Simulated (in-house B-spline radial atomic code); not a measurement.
Whole-atom quantities along the 89-electron series, configuration [Rn] 5f3. Breit and QED terms are first order and not part of the total energy; the density at the nucleus is averaged over the nuclear charge. Computed with a B-spline radial code for spherical atoms: Dirac-Hartree-Fock, average of the configuration, finite nuclei.

```
 ion   Z  E/Z² (Eh)  Σ<r²> (bohr²)  n(0)/Z³ (bohr⁻³)  Lamb diamagnetic shielding (ppm)  repulsion over attraction  Breit energy (eV)  self-energy (eV)  vacuum polarisation (eV)  Dirac less non-relativistic energy (Eh)
 U3+  92    -3.3142         52.077            6.9202                           13944.5                    0.13741             995.54            921.82                   -217.41                                 -2387.94
Np4+  93     -3.335         47.248            7.3565                           14211.4                    0.13622            1035.67            966.28                   -231.84                                 -2515.77
Pu5+  94    -3.3558         43.381            7.6201                           14480.2                      0.135            1076.96           1012.76                    -246.6                                 -2648.15
Am6+  95    -3.3767         40.143            8.0101                           14754.4                    0.13374            1119.66           1061.42                   -262.67                                 -2787.32
```

Time and hardware: 8 timed runs behind this needed 0.1 to 2.8 s of wall time each (median 0.83 s), on one thread (processor not recorded).
